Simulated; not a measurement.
Saddle point of C3H11B, singlet (C₂H₇B ([BH2][CH2][CH3]) + CH₄ → CH₅B ([BH2][CH3]) + C₂H₆ (CC); bonds formed: B1–C7, C2–H6; bonds broken: B1–C2, H6–C7), PBE0-D4/def2-TZVP structure:

```
15
angstrom
B -0.4621 1.0234 -0.0978
C 0.4016 0.0032 1.0433
C -0.0119 -1.4581 1.1111
H -1.6141 0.7204 0.0043
H -0.0916 2.1470 0.0762
H 0.3946 0.1753 -0.4065
C 0.0197 0.5830 -1.7344
H 0.0632 0.5418 1.9290
H 1.4934 0.1054 1.0409
H 0.3161 -2.0195 0.2308
H 0.4149 -1.9542 1.9860
H -1.0987 -1.5484 1.1670
H -0.6037 1.3146 -2.2454
H -0.2767 -0.4093 -2.0793
H 1.0555 0.7754 -2.0253
```

Energies are electronic, without zero-point energy. Barriers and step energies count from the start structure reached by relaxing down the imaginary mode; all methods use the PBE0-D4 structures, on which another method's saddle can fall below an end. Computed with an electronic-structure code (basis: def2-TZVPP, with def2-QZVPP for the basis limit); correlated methods freeze the cores. B3LYP uses VWN-RPA correlation. Extrapolation: Hartree–Fock as exp(−7.88 √X), correlation as X^−2.97.

```
      method  barrier (eV)  step energy (eV)
       SPW92         0.588            -0.034
      PBE-D4         1.032            -0.018
     BLYP-D4         1.404            -0.014
   r2SCAN-D4         1.209            -0.021
      B97M-V         1.431            -0.022
     PBE0-D4             ?            -0.022
    B3LYP-D4         1.497            -0.018
  r2SCAN0-D4             ?            -0.024
    BHLYP-D4         1.725            -0.022
CAM-B3LYP-D4         1.508            -0.021
     wB97X-V             ?            -0.018
     wB97M-V         1.426            -0.019
      B2PLYP         1.514            -0.020
    PBE-QIDH         1.306            -0.022
  RPA on PBE         1.500            -0.010
          HF         2.431            -0.021
         MP2         1.333            -0.013
        CCSD         1.611            -0.020
     CCSD(T)         1.470            -0.017
```

(1) Fill in the withheld barriers. (Judge from chemistry; the value comes from the calculation.)

T1 diagnostic: at most 0.009.

Answers

(1) The calculation gives: wB97X-V 1.450; PBE0-D4 1.186; r2SCAN0-D4 1.305 eV. Each is the energy of the saddle less that of the start structure, by the same method.

For comparison, the barrier by CCSD(T) at an estimated basis limit (MP2 extrapolated from triple and quadruple zeta, plus CCSD(T) − MP2 in triple zeta) is 1.449 eV.

Labels in which every atom is bracketed show which atoms are joined, not bond orders.

For scale, one of the runs: CCSD(T)/def2-TZVPP, 278 basis functions, launched by `dft run in.yaml --threads 4 --pin off --events-out ev --progress --plain --max-ram 9574MiB`. Time: 3.1 min of wall clock on 4 CPU threads of an Arm Neoverse V1; the host was shared. Peak host memory: 8.1 GiB.
